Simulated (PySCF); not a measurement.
**Astatine: a sound run and one with changed settings**

Sound run: At²⁺ [Xe] 4f14 5d10 6s2 6p3, At³⁺ [Xe] 4f14 5d10 6s2 6p2. Computed with PySCF 2.14 in def2-SVP with the def2 core potential (60 electrons) (4s4p2d, 26 functions), with scalar relativity through the core potential. The sound run starts from symmetry-adapted Hartree-Fock orbitals and uses a fine grid where one is needed.

Changed run: radial step 0.5 in ln r (0.13 in the sound run). This setting is unsound on purpose.

```
species  method  sound run (hartree)  changed run (hartree)  converged
   At²⁺     UHF           -260.41149             -260.41149        yes
   At²⁺    MN15           -260.90583             -260.42811        yes
   At²⁺     LDA           -261.10352             -261.20872        yes
   At³⁺     UHF           -259.37550             -259.37550        yes
   At³⁺    MN15           -259.84725             -259.36574        yes
   At³⁺     LDA           -260.04462             -260.14684        yes
```

Ionisation energy of At²⁺:

| method | sound run (eV) | changed run (eV) |
| --- | --- | --- |
| UHF | 28.191 | 28.191 |
| MN15 | 28.805 | 28.909 |
| LDA | 28.814 | 28.895 |

A coarse radial grid mis-integrates the density and the exchange-correlation energy, with errors of either sign; Hartree-Fock needs no grid.

For comparison, NIST gives 26.58 ± 0.05 eV between the lowest levels.

Time and hardware: 14 of the runs behind this (PySCF) took 0.04 to 0.69 s of wall time each (median 0.08 s), on one thread of Arm Neoverse V2. The hosts were shared with other jobs, which can slow a run. Work shared with other runs, such as the integrals, isn't counted.
